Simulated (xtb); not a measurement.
xtb input (GFN2-xTB):

```bash
xtb mol.xyz --gfn 2 --ohess tight --chrg 1 --uhf 1
```
mol.xyz:
```
3

Sn    -0.03466876    -0.01793041     0.85711063
F      0.77345953     1.39538499    -0.39836366
F     -0.76963431    -1.44295087    -0.45360767
```

Output:

```
-----------------------------------------------------------
     |                   =====================                   |
     |                           x T B                           |
     |                   =====================                   |
     |                         S. Grimme                         |
     |          Mulliken Center for Theoretical Chemistry        |
     |                    University of Bonn                     |
      -----------------------------------------------------------

   xtb is free software: you can redistribute it and/or modify it under
   the terms of the GNU Lesser General Public License as published by
   the Free Software Foundation, either version 3 of the License, or
   (at your option) any later version.

   xtb is distributed in the hope that it will be useful,
   but WITHOUT ANY WARRANTY; without even the implied warranty of
   MERCHANTABILITY or FITNESS FOR A PARTICULAR PURPOSE.  See the
   GNU Lesser General Public License for more details.

   Cite this work as:
   * C. Bannwarth, E. Caldeweyher, S. Ehlert, A. Hansen, P. Pracht,
     J. Seibert, S. Spicher, S. Grimme, WIREs Comput. Mol. Sci., 2020, 11,
     e01493. DOI: 10.1002/wcms.1493

   for GFN2-xTB:
   * C. Bannwarth, S. Ehlert and S. Grimme., J. Chem. Theory Comput., 2019,
     15, 1652-1671. DOI: 10.1021/acs.jctc.8b01176
   for GFN1-xTB:
   * S. Grimme, C. Bannwarth, P. Shushkov, J. Chem. Theory Comput., 2017,
     13, 1989-2009. DOI: 10.1021/acs.jctc.7b00118
   for GFN0-xTB:
   * P. Pracht, E. Caldeweyher, S. Ehlert, S. Grimme, ChemRxiv, 2019, preprint.
     DOI: 10.26434/chemrxiv.8326202.v1
   for GFN-FF:
   * S. Spicher and S. Grimme, Angew. Chem. Int. Ed., 2020, 59, 15665-15673.
     DOI: 10.1002/anie.202004239

   for ALPB and GBSA implicit solvation:
   * S. Ehlert, M. Stahn, S. Spicher, S. Grimme, J. Chem. Theory Comput.,
     2021, 17, 4250-4261. DOI: 10.1021/acs.jctc.1c00471

   for ddCOSMO and CPCM-X implicit solvation:
   * M. Stahn, S. Ehlert, S. Grimme, J. Phys. Chem. A,
     2023, XX, XXXX-XXXX. DOI: 10.1021/acs.jpca.3c04382

   for DFT-D4:
   * E. Caldeweyher, C. Bannwarth and S. Grimme, J. Chem. Phys., 2017,
     147, 034112. DOI: 10.1063/1.4993215
   * E. Caldeweyher, S. Ehlert, A. Hansen, H. Neugebauer, S. Spicher,
     C. Bannwarth and S. Grimme, J. Chem. Phys., 2019, 150, 154122.
     DOI: 10.1063/1.5090222
   * E. Caldeweyher, J.-M. Mewes, S. Ehlert and S. Grimme, Phys. Chem. Chem. Phys.
     2020, 22, 8499-8512. DOI: 10.1039/D0CP00502A

   for sTDA-xTB:
   * S. Grimme and C. Bannwarth, J. Chem. Phys., 2016, 145, 054103.
     DOI: 10.1063/1.4959605

   in the mass-spec context:
   * V. Asgeirsson, C. Bauer and S. Grimme, Chem. Sci., 2017, 8, 4879.
[...]
     3   9 F    1.388 --     1 Sn   0.948     2 F    0.440
 ---------------------------------------------------------------------------

Topologies differ in total number of bonds
Writing topology from bond orders to xtbtopo.mol

molecular dipole:
                 x           y           z       tot (Debye)
 q only:       -0.019      -0.041       0.003
   full:       -0.019      -0.041       0.003       0.116
molecular quadrupole (traceless):
                xx          xy          yy          xz          yz          zz
 q only:       -0.144       0.575       0.601       0.011       0.020      -0.456
  q+dip:       -0.088       0.351       0.367       0.007       0.012      -0.279
   full:        1.266      -5.047      -5.273      -0.096      -0.177       4.007

           -------------------------------------------------
          |                Geometry Summary                 |
           -------------------------------------------------

      molecular mass/u    :      156.7069189
   center of mass at/Å    :       -0.0102308      -0.0217427       0.0016521
  moments of inertia/u·Å² :        0.6313808E-06   0.1853925E+03   0.1853925E+03
rotational constants/cm⁻¹ :        0.2669963E+08   0.9092943E-01   0.9092943E-01

           -------------------------------------------------
          |               Frequency Printout                |
           -------------------------------------------------
 vibrational frequencies (cm⁻¹)
eigval :        0.00     0.00     0.00     0.00     0.00    46.98
eigval :       47.00   281.17   294.98
 reduced masses (amu)
   1: 19.00   2: 19.00   3: 94.54   4: 94.53   5: 94.53   6: 43.17   7: 43.18   8: 43.18
   9: 19.00
 IR intensities (km·mol⁻¹)
   1:  0.00   2:  0.00   3:  6.22   4:  6.22   5:  6.21   6: 12.69   7: 12.69   8:  3.54
   9:  0.00
 Raman intensities (Ä⁴*amu⁻¹)
   1:  0.00   2:  0.00   3:  0.00   4:  0.00   5:  0.00   6:  0.00   7:  0.00   8:  0.00
   9:  0.00
 output can be read by thermo (or use thermo option).
 writing <g98.out> molden fake output.
 recommended (thermochemical) frequency scaling factor: 1.0
           -------------------------------------------------
          |             Thermodynamic Functions             |
           -------------------------------------------------

din symmetry found (for desy threshold:  0.10E+00) used in thermo

          ...................................................
          :                      SETUP                      :
          :.................................................:
          :  # frequencies                           4      :
          :  # imaginary freq.                       0      :
          :  linear?                              true      :
          :  only rotor calc.                    false      :
          :  symmetry                              din      :
          :  rotational number                       2      :
          :  scaling factor                  1.0000000      :
          :  rotor cutoff                   50.0000000 cm⁻¹ :
          :  imag. cutoff                  -20.0000000 cm⁻¹ :
          :.................................................:

    mode    ω/cm⁻¹     T·S(HO)/kcal·mol⁻¹    T·S(FR)/kcal·mol⁻¹   T·S(vib)
   ------------------------------------------------------------------------
       1     46.98    -1.47305 ( 43.80%)    -1.07415 ( 56.20%)    -1.24887
       2     47.00    -1.47286 ( 43.83%)    -1.07405 ( 56.17%)    -1.24886
       3    281.17    -0.45513 ( 99.90%)    -0.54481 (  0.10%)    -0.45522
       4    294.98    -0.43089 ( 99.92%)    -0.53062 (  0.08%)    -0.43097
   ------------------------------------------------------------------------

   temp. (K)  partition function   enthalpy   heat capacity  entropy
                                   cal/mol     cal/K/mol   cal/K/mol   J/K/mol
 298.15  VIB   43.1                 1602.109      6.241     11.350
         ROT  0.114E+04              592.502      1.987     15.974
Note: The following floating-point exceptions are signalling: IEEE_INVALID_FLAG IEEE_UNDERFLOW_FLAG IEEE_DENORMAL
normal termination of xtb
         INT  0.491E+05             2194.611      8.228     27.324
         TR   0.190E+28             1481.254      4.968     41.038
         TOT                        3675.8649    13.1964    68.3627   286.0295

       T/K    H(0)-H(T)+PV         H(T)/Eh          T*S/Eh         G(T)/Eh
   ------------------------------------------------------------------------
    298.15    0.585786E-02    0.738453E-02    0.324813E-01   -0.250968E-01
   ------------------------------------------------------------------------

         :::::::::::::::::::::::::::::::::::::::::::::::::::::
         ::                  THERMODYNAMIC                  ::
         :::::::::::::::::::::::::::::::::::::::::::::::::::::
         :: total free energy         -11.120496283865 Eh   ::
         ::.................................................::
         :: total energy              -11.095399487806 Eh   ::
         :: zero point energy           0.001526666143 Eh   ::
         :: G(RRHO) w/o ZPVE           -0.026623462202 Eh   ::
         :: G(RRHO) contrib.           -0.025096796059 Eh   ::
         :::::::::::::::::::::::::::::::::::::::::::::::::::::

optimized geometry written to: xtbopt.xyz

           -------------------------------------------------
          | TOTAL ENERGY              -11.095399487806 Eh   |
          | TOTAL ENTHALPY            -11.088014958008 Eh   |
          | TOTAL FREE ENERGY         -11.120496283865 Eh   |
          | GRADIENT NORM               0.000047607309 Eh/α |
          | HOMO-LUMO GAP               5.893555903517 eV   |
           -------------------------------------------------

------------------------------------------------------------------------
------------------------------------------------------------------------
 total:
 SCF:
 ANC optimizer:
 analytical hessian:
```
